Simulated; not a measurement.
A set of 12 reactions (group exchange), with CCSD(T)/CBS values in kJ/mol:

```json
{"reaction": "`FC[NH][AlH][SH]` + `CB[Se]CF` → `CB[Se][AlH][SH]` + `FCNCF`", "ΔE": "-43.7"}
{"reaction": "`C=C(C)C(F)Cl` + `C=CI` → `C=C(C)I` + `C=CC(F)Cl`", "ΔE": "-2.8"}
{"reaction": "`B[SiH](C)Cl` + `C=CC(O)F` → `B[Si](C)(F)Cl` + `C=CCO`", "ΔE": "-187.5"}
{"reaction": "`C[CH](C)[Sn][OH]` + `[SH][GeH2][Cl]` → `[CH3][GeH]([SH])[Cl]` + `C[CH2][Sn][OH]`", "ΔE": "-50.4"}
{"reaction": "`NC1=C[SiH2]1` + `[ZnH2]` → `[ZnH][C]1=C[SiH2]1` + NH₃", "ΔE": "-54.7"}
{"reaction": "`[SiH3][Te]CCl` + `C=N` → `N=C[Te][SiH3]` + `CCl`", "ΔE": "-25.4"}
{"reaction": "`B[SiH2]N` + `C=NCF` → `C=NC(F)[SiH2]N` + BH₃", "ΔE": "-10.8"}
{"reaction": "`[CH2]1[AlH][Zn]1` + `CCNCN` → `[CH3][Al]1[CH2][Zn]1` + `CNCN`", "ΔE": "-45.3"}
{"reaction": "`CC(=O)O[SiH2]Cl` + `CC(F)I` → `FC(I)[SiH2]Cl` + `COC(C)=O`", "ΔE": "166.1"}
{"reaction": "`CCCCCCCCC` + `CBC=S` → `CB(C)C=S` + `CCCCCCCC`", "ΔE": "-60.2"}
{"reaction": "`C/C=C(/C)F` + `N[SiH2]CCl` → `CC(Cl)[SiH2]N` + `C=C(C)F`", "ΔE": "0.7"}
{"reaction": "`N#CCCCCC#N` + CH₄ → `CCCCC#N` + `CC#N`", "ΔE": "7.1"}
```

Program: an electronic-structure code. Geometries: PBE0-D4/def2-TZVP. ΔE: electronic, gas phase. CBS: MP2 limit from def2 TZ/QZ plus the TZ coupled-cluster correction, frozen cores. This one scheme is used for every species. DFT in def2-TZVPP. B3LYP here is the variant with VWN-RPA as its local correlation; programs differ in this. Elements past krypton have def2 core potentials. For Ge, I, Se, Sn, Te outer-core shells are correlated without core-valence functions, which leaves a few kJ/mol of doubt a bond. Scalar relativity is left out up to krypton. One conformer a species, not always the lowest. Close contacts that the SMILES don't draw, and that count in the energies: H···Al 1.94 Å in `CB[Se][AlH][SH]`.

Give the mean, mean absolute and largest difference (level minus CCSD(T)/CBS, kJ/mol) for: PBE-D4, r2SCAN-D4, ωB97M-V, B2PLYP, PBE, r2SCAN, PBE0, B3LYP, HF/def2-TZVPP, MP2/def2-TZVPP, CCSD/def2-TZVPP, SCS-MP2/def2-QZVPP, HF/CBS(def2), MP2/CBS(def2). (Estimate.)

The program gave:
```tsv
level	mean	mean absolute	largest
PBE-D4	1.1	8.2	24.1
r2SCAN-D4	0.1	5.1	19.4
ωB97M-V	1.4	3.2	15.9
B2PLYP	0.8	3.9	11.5
PBE	1.4	8.5	24.0
r2SCAN	0.1	5.5	19.3
PBE0	1.7	7.1	23.0
B3LYP	1.9	7.2	20.3
HF/def2-TZVPP	4.1	8.2	20.2
MP2/def2-TZVPP	-1.0	2.7	-6.6
CCSD/def2-TZVPP	1.9	2.5	6.9
SCS-MP2/def2-QZVPP	0.0	2.1	6.4
HF/CBS(def2)	4.0	8.3	19.4
MP2/CBS(def2)	-2.2	3.6	-8.8
```

The largest T1 diagnostic in the set is 0.020, for `[CH2]1[AlH][Zn]1` (customary mark 0.02).

CCSD(T)/CBS is a level of theory with its own doubt, and the functionals carry their triple-zeta basis error, so these figures describe this set and don't rank the functionals.

Wall-clock times of runs on species here (3 to 29 atoms): PBE-D4/def2-TZVPP single point (48 runs), 0.3 to 9.5 s each on 2 to 8 threads, plus one NVIDIA H100 GPU for 5 of the runs; B97M-V/def2-TZVPP single point (33 runs), 1 to 19 s each on 2 to 8 threads, plus one NVIDIA H100 GPU for 3 of the runs; CCSD(T)/def2-QZVPP single point (7 runs), 4.6 to 35 s each on 2 to 4 threads, plus one NVIDIA H100 GPU for one of the runs; CCSD(T)/def2-TZVPP single point (44 runs), 0.55 s to 14 min each on 2 to 8 threads, plus one NVIDIA H100 GPU for 7 of the runs. They ran on various AMD EPYC, Arm Neoverse and Intel Xeon processors (where recorded). Some hosts and some GPUs were shared, so the times are rough. The program was a development build.
